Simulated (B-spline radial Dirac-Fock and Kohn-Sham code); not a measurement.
## Pa⁸⁷⁺: eigenvalues, ΔSCF and the reference

System: Pa⁸⁷⁺, [He] 2s2.

The density-functional columns are spherical, spin-unpolarised Dirac-Kohn-Sham results without Breit or QED terms: −ε is minus the orbital energy of the initial state and ΔSCF the difference of two total energies. The reference in the last column comes from multi-electron Dirac-Fock with separately optimised hole states, Breit and Lamb-shift corrections added in first order. All numbers are from a radial B-spline solver, in eV; a selection of levels is shown. For the 1s level of heavy atoms much of the gap between ΔSCF and the reference is the Breit and QED part, -599.0 eV here; for other levels the error of the functional can be larger.

```
level    LDA −ε  LDA ΔSCF  Dirac-Fock
   1s  124816.5  125658.4    125040.0
   2s   31419.9   31622.3     31516.7
```

For the outermost level NIST gives 31520 ± 250 eV (theoretical); the differences from it are LDA −ε -100.07, LDA ΔSCF +102.27, Dirac-Fock -3.26 eV.

Values without a named source are computed, but for edge energies of neutral atoms, which are taken from tables.
